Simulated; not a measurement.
Values are calculated unless marked as measured or tabulated.
Question: These are the eigenvalues of the occupied orbitals of an atom or ion with whole-number occupations (eV). Level of theory: non-relativistic Kohn-Sham, LDA (Slater exchange, Perdew-Wang correlation), spin-unpolarised, spherical densities, point nucleus (a radial shooting solver on a logarithmic mesh with Libxc functionals).

orbital  eigenvalue
1s        -83883.84
2s        -14931.76
2p        -14429.40
3s        -4237.511
3p        -3997.110
3d        -3547.544
4s        -1562.567
4p        -1454.896
4d        -1255.998
4f        -987.5927

Which element is it, and in what charge state? The configuration may be excited.

Answer: Z = 84, polonium, charge +28: Po28+ in [Kr] 4d10 4f10. The list shows which subshells hold electrons but not how many an open one holds; the 1s level, -3082.7 hartree, gives Z - s = 78.5 by -(Z - s)^2/2, which with screening narrows Z to a few neighbours, and the depths of the outer levels then fix element, charge and occupations together.

Cost: the calculation behind this took 0.08 s of wall time on one thread (processor not recorded).
